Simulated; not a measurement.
A structure relaxed at r2SCAN-D4/def2-SVP, charge 1, singlet:

Cartesian coordinates in Å:
```
C -1.661 -2.442 1.530
C -0.780 -1.796 2.457
C 0.529 -1.765 1.876
C 0.458 -2.390 0.588
C -0.897 -2.809 0.374
C 0.125 0.883 -0.715
C 1.481 0.910 -1.387
C 1.549 2.152 -2.292
C 2.659 0.862 -0.416
C -0.990 0.298 -1.392
C -2.284 0.276 -0.805
C -2.488 0.837 0.484
C -1.392 1.419 1.176
C -0.100 1.440 0.581
Ru -0.845 -0.639 0.603
H -2.727 -2.623 1.677
H -1.056 -1.401 3.436
H 1.423 -1.341 2.337
H 1.288 -2.530 -0.106
H -1.278 -3.321 -0.511
H 1.526 0.014 -2.034
H 2.503 2.166 -2.840
H 1.487 3.075 -1.695
H 0.732 2.166 -3.030
H 2.743 1.788 0.174
H 3.600 0.756 -0.976
H 2.583 0.012 0.280
H -0.828 -0.188 -2.359
H -3.107 -0.226 -1.320
H -3.468 0.771 0.963
H -1.529 1.805 2.190
H 0.742 1.839 1.152
```

Task: Give its formula, name or SMILES.

Result: [RuCp(C6H5iPr)]+ (C₁₄H₁₇Ru⁺).

Task: Summarise the bond lengths by kind (pairs closer than 1.2 times the sum of covalent radii, bridged metal pairs left out).

Result: 14 × C–C 1.42 to 1.54 Å; 11 × C–Ru 2.18 to 2.23 Å; 17 × C–H 1.09 to 1.11 Å. The metal has 11 neighbours: C 2.19 Å, C 2.19 Å, C 2.19 Å, C 2.18 Å, C 2.18 Å, C 2.23 Å, C 2.21 Å, C 2.21 Å, C 2.21 Å, C 2.21 Å, C 2.21 Å.

In the def2 sets Ru takes a core potential; there is no spin–orbit coupling. Another isomer (singlet) lies 0.42 eV lower at PBE0-D4/def2-TZVP; other spin states weren't run for this one.

The r2SCAN-D4/def2-SVP relaxation behind this (32 atoms in its input) took 54 s of wall time on one NVIDIA H100 GPU, with 2 threads of AMD EPYC 7R13. The command was `dft run in.yaml --threads 2 --pin off --events-out ev --progress --plain --max-ram 22528MiB --backend cuda --devices 0, --max-vram 18GiB`. The host and GPU were shared with other jobs. The program was a development build.
